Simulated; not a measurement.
Total energies of `O[B-]1(Cl)OC=CC=[O+]1`.

Cartesian coordinates in Å:
```
O 0.592 -1.114 2.077
B 0.300 -0.101 1.182
Cl 0.350 1.622 1.867
O -1.092 -0.306 0.606
C -1.363 -0.048 -0.608
C -0.407 0.258 -1.559
C 0.913 0.112 -1.174
O 1.277 -0.139 0.017
H 0.800 -0.784 2.951
H -2.418 -0.127 -0.872
H -0.676 0.461 -2.584
H 1.723 0.165 -1.902
```

Charge 0, multiplicity 1. Geometry: relaxed with PBE0-D4/def2-TZVP. It is one conformer, not always the lowest. Basis def2-TZVPP, the Gaussian-basis code of the program.

RPA on PBE orbitals: Hartree–Fock energy of these orbitals -824.90978 Eh, correlation -2.26630 Eh (frozen core).

| functional | energy without D4 (Eh) | D4 term (kJ/mol) |
| --- | --- | --- |
| LDA (SPW92) | -823.33803 | – |
| PBE | -827.13954 | -33.8 |
| BLYP | -827.65362 | -75.1 |
| PBE0 | -827.18500 | -28.6 |
| r2SCANh | -827.50828 | -9.0 |
| HSE06 (plane-wave form) | -827.15971 | -26.5 |
| BHLYP | -827.55383 | -39.3 |
| CAM-B3LYP | -827.61356 | -28.8 |
| ωB97X-V | -827.56440 | – |
| PBE-QIDH | -827.04709 | – |

Give the same for revPBE, r2SCAN, B97M-V, B3LYP, r2SCAN0, LC-ωPBE, ωB97M-V, B2PLYP. (An estimate is asked.)

Computed: 
```csv
functional,energy without D4 (Eh),D4 term (kJ/mol)
revPBE,-827.54516,-108.1
r2SCAN,-827.53151,-8.5
B97M-V,-827.58258,–
B3LYP,-827.76529,-54.3
r2SCAN0,-827.47541,-9.9
LC-ωPBE,-827.37867,–
ωB97M-V,-827.61567,–
B2PLYP,-827.35133,–
```

B3LYP takes the VWN-RPA correlation (the form of Gaussian; ORCA's B3LYP/G). HSE06 is the plane-wave form, built on full-range PBE exchange. The double hybrids freeze the cores in their second-order part.

LC-ωPBE has ω = 0.4 bohr⁻¹.

Wall times of runs on this molecule (12 atoms): LC-wPBE/def2-TZVPP single point, 2.2 s; PBE0-D4/def2-TZVPP single point, 2.7 s; wB97X-V/def2-TZVPP single point, 5.5 s; wB97M-V/def2-TZVPP single point, 8 s; PBE0-D4/def2-TZVP relaxation, 75 s; PBE0-D4/def2-TZVP vibrational analysis, 2.8 min. They ran on 8 threads of AMD EPYC 7B13. The hosts were shared, and the program was a development build.
